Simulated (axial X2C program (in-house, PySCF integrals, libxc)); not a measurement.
**Worked dissociation energy of SgSi: HF, scalar-relativistic**

All values were computed with an in-house relativistic program for diatomic molecules. Spin-free means the one-electron spin-free X2C Hamiltonian. Basis: Sg dyall-cv3z [15s16p12d9f4g], Si dyall-v3z [8s7p2d1f] (cores contracted in-house); Gaussian nuclei, density fitting, unrestricted open shells. Masses: Sg 269 u (mass number), Si 27.977 u.

Molecular state: M_S = 1, Λ = 2 (beyond evenly filled blocks: σα, δ+α).

```
E(Sg) (2M_S = 4, M_L = 0) : -40521.362110 hartree
E(Si) (2M_S = 2, M_L = 0) : -289.463146 hartree
E(SgSi) at Re             : -40810.855017 hartree
ωe                        : 281.1 cm⁻¹
ωexe                      : 1.76 cm⁻¹
```

Problem. Work out De and D0.

Solution. De = -40521.362110 + (-289.463146) − (-40810.855017) = 0.02976 hartree = 0.810 eV. The zero-point energy is ωe/2 − ωexe/4 = 140 cm⁻¹ = 0.017 eV, so D0 = 0.792 eV.

Occupations by symmetry block were frozen at the best pattern of an incomplete PBE0 search. Dissociation energies refer to the lowest single-determinant-based atoms at the same level and basis. PBE0 can misorder states that lie within some tenths of an eV, so this need not be the ground state of the molecule. The nearest other spin-free determinant of the search, M_S = 2, Λ = 1, lies 0.09 eV up at the distance of the search. The determinant is spin-polarised beyond a pure state at some levels (its spin-free form has ⟨S²⟩ too high), which makes Re and μ there less reliable. The stretched end of a curve changes character and is left out.

Hartree–Fock lacks correlation and underbinds, often by eV.

Each atomic determinant is the lowest at this level and need not be a pure term. Totals compare only within one Hamiltonian and basis.

Timing: the run behind this (2 atoms in its input) needed 14 s of wall time on 2 threads of Intel Xeon Platinum 8488C (Sapphire Rapids). The host was shared with other jobs.
